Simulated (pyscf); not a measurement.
Br⁻ + H₃C–CH₂–I -> H₃C–CH₂–Br + I⁻, a substitution at C (singlet surface; C–I broken, Br–C formed). Single points on ωB97X-D3(BJ)/def2-SVPD structures (PySCF, gas phase). Energies in kJ/mol from the separated reactants.

Small-basis levels: PySCF, no dispersion term, spherical d functions. AM1 to PM7: differences of heats of formation from MOPAC. GFN2-xTB: tblite. 

```json
[
 {"level": "SVWN5/6-31G*+LANL2DZ", "barrier": "-81.4", "reaction energy": "-44.2"},
 {"level": "BP86/6-31G*+LANL2DZ", "barrier": "-60.3", "reaction energy": "-39.6"},
 {"level": "B3LYP/LANL2DZ", "barrier": "-42.3", "reaction energy": "-35.3"},
 {"level": "M06-2X/6-31G*+LANL2DZ", "barrier": "-38.2", "reaction energy": "-35.4"},
 {"level": "GFN2-xTB", "barrier": "-19.6", "reaction energy": "-2.8"},
 {"level": "AM1", "barrier": "71.2", "reaction energy": "+20.3"},
 {"level": "PM3", "barrier": "-74.9", "reaction energy": "-106.7"},
 {"level": "ωB97M-D3(BJ)/def2-TZVPD", "barrier": "6.9", "reaction energy": "-29.9"}
]
```

Against the last row the barrier runs from -88.3 (SVWN5/6-31G*+LANL2DZ) to +64.3 kJ/mol (AM1). At SVWN5/6-31G*+LANL2DZ, BP86/6-31G*+LANL2DZ, B3LYP/LANL2DZ, M06-2X/6-31G*+LANL2DZ, GFN2-xTB, PM3 this geometry lies under the separated reactants. In an ion–molecule substitution that doesn't rule out a barrier, which rises from the bound adduct. Each entry is a single point on another level's saddle. ωB97M-D3(BJ)/def2-TZVPD has limits of its own. On the reactant side the descent ends in a bound adduct, 45.8 kJ/mol under the separated species and 57.8 kJ/mol under the saddle at ωB97X-D3(BJ)/def2-TZVPD. On the product side the descent ends in a bound adduct, 39.5 kJ/mol under the separated species and 77.5 kJ/mol under the saddle at ωB97X-D3(BJ)/def2-TZVPD. This is the saddle that the search found; another between the same sides may lie lower. The angle at the attacked C is 162°. In the def2 sets elements up to Kr have no core potential. Elements past Kr carry the def2 core potentials, without spin-orbit coupling.
